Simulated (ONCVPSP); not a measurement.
**How hard is this As (Z = 33) ONCV potential?**

As (Z = 33), optimised norm-conserving Vanderbilt (ONCV), made with ONCVPSP 4.0.1 (LDA (Perdew-Wang 92), scalar-relativistic). Core [Ne], reference 3s2 3p6 3d10 4s2 4p2.5 (charge +0.5). Waves: 3s+4s: rc 1.05 bohr, ncon 5, nbas 9, qcut 11.7 1/bohr, 3 projectors, debl 1.7 Ha; 3p+4p: rc 1.15 bohr, ncon 5, nbas 8, qcut 9.4 1/bohr, 2 projectors; 3d: rc 0.95 bohr, ncon 4, nbas 9, qcut 13 1/bohr, 2 projectors, debl 1.1 Ha. Local part: polynomial inside 0.80 bohr (lpopt 5, dvloc0 6 Ha). Core correction: Teter function, fcfact 5.75, rcfact 1.2.

In the d channel the program set the typed energies aside and used -1.673, 0.250 Ha.

For each optimised wave give the share of its norm inside rc, the residual kinetic energy above qcut (Ha) and the cutoffs (Ha) for errors of 10, 1, 0.1 and 0.01 mHa per electron.

```tsv
wave	norm inside rc	residual KE	10 mHa	1 mHa	0.1 mHa	0.01 mHa
3s	0.962	4.7e-05	41.6	54.8	64.7	183.1
4s	0.076	3.4e-05	32.2	51.0	63.3	102.2
s projector 3	0.048	2.9e-05	26.5	49.9	62.9	86.0
3p	0.966	5.2e-03	41.4	106.5	142.6	160.3
4p	0.053	1.0e-03	33.6	44.3	78.0	149.0
3d	0.818	2.3e-03	75.8	136.8	338.7	446.4
d projector 2	0.029	3.0e-04	62.6	77.8	105.6	227.2
```

The occupied waves need 137 Ha and 339 Ha for 1 and 0.1 mHa.

Time and hardware: the ONCVPSP run behind this needed 4.9 s on one thread (processor not recorded).
